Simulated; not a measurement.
`C[Si](O)(S)BF` → `CBF` + `O[Si]S`  (silylene formation by 1,1-elimination)

Calculated with an electronic-structure code (gas phase, PBE0-D4/def2-TZVP geometries, no zero-point term in ΔE). CCSD(T)/CBS adds triple-zeta CCSD(T) − MP2 to the extrapolated MP2 energy (def2 sets, frozen cores). This one scheme is used for every species. Functionals use def2-TZVPP. Each species was taken in one conformer, which may not be the lowest.

Task: Is it downhill or uphill in electronic energy at CCSD(T)/CBS, and by how much? (An estimate is asked.)

Result: the program gave: Uphill: ΔE = +1.10 eV.

Task: What do these levels give: PBE-D4, r2SCAN-D4, B2PLYP, SCS-MP2/def2-TZVPP, CCSD(T)/def2-TZVPP, SCS-MP2/def2-QZVPP? (Estimate.)

Result: The calculation gave: PBE-D4 1.07, r2SCAN-D4 1.21, B2PLYP 0.94, SCS-MP2/def2-TZVPP 1.08, CCSD(T)/def2-TZVPP 1.06, SCS-MP2/def2-QZVPP 1.11 eV.

Largest T1 diagnostic among the species: 0.015.

In def2-TZVPP, CCSD(T) changes the Hartree–Fock value by +0.13 eV (the triples alone add +0.02 eV) and MP2 changes it by +0.24 eV. The D4 term adds +0.19 eV with B3LYP and +0.11 eV with PBE0; it sums over pairs of atoms, weighted by their polarisabilities, and B3LYP, whose exchange is more repulsive, gets the larger term. From PBE to PBE0 (25 % exact exchange), in def2-TZVPP and without D4, ΔE moves by +0.14 eV.

B3LYP here is the variant with VWN-RPA as its local correlation; programs differ in this.

Wall-clock times of runs on species here (5 to 12 atoms): PBE0-D4/def2-TZVPP single point (3 runs), 1.7 to 2 s each on 2 threads, plus one NVIDIA H100 GPU for one of the runs; CCSD(T)/def2-QZVPP single point (2 runs), 14 s to 9 min each on 2 threads, plus one NVIDIA H100 GPU for one of the runs. The processor was AMD EPYC 7R13 (where recorded). Some hosts and some GPUs were shared, and the program was a development build.
